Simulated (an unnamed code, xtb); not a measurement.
Stretching the C1–H4 bond in N-methylmethanimine (SMILES C=NC) (multiplicity 1 held, fragments rigid). Energies count from the point at 1.092 Å.
Geometry at that point (charge 0, multiplicity 1):
```
atom    x (Å)    y (Å)    z (Å)
----  -------  -------  -------
C      1.0907  -0.3756  -0.0039
N     -0.0396   0.4998   0.2247
C     -1.1803   0.1063  -0.1344
H      1.8220   0.1452  -0.6258
H      1.5768  -0.5834   0.9517
H      0.8208  -1.3261  -0.4849
H     -1.3608  -0.8667  -0.6118
H     -2.0440   0.7482   0.0278
```

```json
[
 {"level": "GFN2-xTB", "energy at R = 3.495 Å (kcal/mol)": "125.98", "cost": "-"},
 {"level": "R-HF/cc-pVDZ", "energy at R = 3.495 Å (kcal/mol)": "183.38", "cost": "-"},
 {"level": "R-MP2/cc-pVDZ", "energy at R = 3.495 Å (kcal/mol)": "142.89", "cost": "-"},
 {"level": "U-MP2/cc-pVDZ", "energy at R = 3.495 Å (kcal/mol)": "112.04", "cost": "-"},
 {"level": "R-SCS-MP2/cc-pVDZ", "energy at R = 3.495 Å (kcal/mol)": "136.51", "cost": "-"},
 {"level": "U-SCS-MP2/cc-pVDZ", "energy at R = 3.495 Å (kcal/mol)": "113.76", "cost": "-"},
 {"level": "R-CCSD/cc-pVDZ", "energy at R = 3.495 Å (kcal/mol)": "119.97", "cost": "-"},
 {"level": "U-CCSD/cc-pVDZ", "energy at R = 3.495 Å (kcal/mol)": "106.28", "cost": "-"},
 {"level": "R-CCSD(T)/cc-pVDZ", "energy at R = 3.495 Å (kcal/mol)": "93.34", "cost": "-"},
 {"level": "U-CCSD(T)/cc-pVDZ", "energy at R = 3.495 Å (kcal/mol)": "106.78", "cost": "-"},
 {"level": "CASSCF(2,2)/cc-pVDZ", "energy at R = 3.495 Å (kcal/mol)": "97.73", "cost": "-"},
 {"level": "FIC-NEVPT4(SD) on CASSCF(2,2)/cc-pVDZ", "energy at R = 3.495 Å (kcal/mol)": "106.27", "cost": "×1"},
 {"level": "FIC-MRCISD on CASSCF(2,2)/cc-pVDZ", "energy at R = 3.495 Å (kcal/mol)": "105.48", "cost": "-"},
 {"level": "FIC-MRCISD+Q on CASSCF(2,2)/cc-pVDZ", "energy at R = 3.495 Å (kcal/mol)": "106.44", "cost": "×2"}
]
```

The rows run from 93.34 (R-CCSD(T)/cc-pVDZ) to 183.38 kcal/mol (R-HF/cc-pVDZ). In cc-pVDZ the value moves R-HF 183.38, R-MP2 142.89, R-CCSD 119.97, R-CCSD(T) 93.34, a shift of -90.04 from R-HF to R-CCSD(T). At so long a bond restricted coupled cluster breaks down: R-CCSD ends too high and R-CCSD(T) too low beside U-CCSD(T) (106.78) and FIC-MRCISD+Q (106.44), which is a failure of the method on a closed-shell reference and not the bond's true energy.

Restricted levels (R-, RO-) in cc, def2 and unpolarised 6-31G sets keep to the state of the molecule at rest. U- levels take the lowest unrestricted solution at each point, which mixes spins at long bonds. Active spaces are followed from a long bond inwards. Curves can end on different states.

Correlated levels freeze the cores.

Doubts at one or more of the structures used: a restricted determinant that unrestricted orbitals would lower (R-HF/cc-pVDZ, R-MP2/cc-pVDZ, R-SCS-MP2/cc-pVDZ, R-CCSD/cc-pVDZ, R-CCSD(T)/cc-pVDZ); a spin-contaminated determinant (U-MP2/cc-pVDZ, U-SCS-MP2/cc-pVDZ, U-CCSD/cc-pVDZ, U-CCSD(T)/cc-pVDZ); other coupled-cluster roots lie near (R-CCSD/cc-pVDZ, R-CCSD(T)/cc-pVDZ); T1 above 0.05 (R-CCSD/cc-pVDZ, R-CCSD(T)/cc-pVDZ).

Programs: unnamed code; xtb for the GFN methods. Each number belongs to the level named beside it. The GFN methods have no spin term and hold the electronic entropy of 300 K.

Costs are rough ratios of core time to SC-NEVPT2 on CASSCF(2,2)/cc-pVDZ (about 2.8 s over the structures, on one shared machine); a dash marks a level with no comparable run of its own.
